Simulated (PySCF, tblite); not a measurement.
Isomers of [C5H9N2S]+ (charge +1), one GFN2-xTB conformer each. Single-point energies are computed at PBE0/pcSseg-1 (PySCF, gas phase, no added dispersion term), electronic only.

Task: Rank them by PBE0/pcSseg-1 energy, lowest first (kJ/mol).
A. `[CH3:1][n+:2]1[cH:3][cH:4][n:5]([CH2:6][SH:7])[cH:8]1` (charge +1) with C4–N5–C6–S7 -99°, N5–C6–S7–H 83°
B. `[CH3:1][S:2][c:3]1[nH+:4][cH:5][nH:6][c:7]1[CH3:8]` (charge +1) with C1–S2–C3–N4 -163°
C. `[CH3:1][n:2]1[cH:3][c:4]([SH:5])[cH:6][n+:7]1[CH3:8]` (charge +1) with C3–C4–S5–H 0°
D. `[CH3:1][CH2:2][c:3]1[cH:4][s:5][n:6][n+:7]1[CH3:8]` (charge +1) with C1–C2–C3–C4 89°

Result: B (0.0), A (29.3), C (109.2), D (159.8).

As drawn, the lowest has an N–H bond, which the highest lacks; the highest has an N–N linkage, which the lowest lacks. GFN2-xTB itself gives, in the same order: 21.7, 0.0, 62.6, 100.9. GFN2-xTB puts C[n+]1ccn(CS)c1 lowest instead; measured from each level's own lowest isomer, the values differ by up to 58.9 kJ/mol (CCc1csn[n+]1C: 100.9 against 159.8).

Task: Which frontier levels and rotational constants go with these structures?

Result: 
```csv
SMILES,"HOMO (eV, PBE0/pcSseg-1)",LUMO (eV),"A, B, C (MHz)"
CSc1[nH+]c[nH]c1C,-10.48,-5.13,"2897, 1434, 980.2"
C[n+]1ccn(CS)c1,-11.15,-5.30,"4221, 950.8, 859.4"
Cn1cc(S)c[n+]1C,-10.62,-5.54,"4039, 1072, 856.1"
CCc1csn[n+]1C,-13.20,-7.17,"2956, 1427, 1051"
```

Task: What happens when harmonic zero-point energies from GFN2-xTB frequencies are added?

Result: 
```
           SMILES  ZPE (kJ/mol)  electronic (kJ/mol)  with ZPE (kJ/mol)
CSc1[nH+]c[nH]c1C         358.6                  0.0                0.0
  C[n+]1ccn(CS)c1         352.8                 29.3               23.5
  Cn1cc(S)c[n+]1C         351.7                109.2              102.3
    CCc1csn[n+]1C         359.9                159.8              161.1
```

The zero-point energies span 8.2 kJ/mol. The order is unchanged.

Wall-clock times with 17 atoms in the input: PBE0/pcSseg-1 NMR shielding in PySCF (4 runs), 28 to 32 s each. They ran on one thread of Arm Neoverse V1 or Intel Xeon Platinum 8581C. Each time covers all that its run computed. The hosts were shared, so the times are rough.
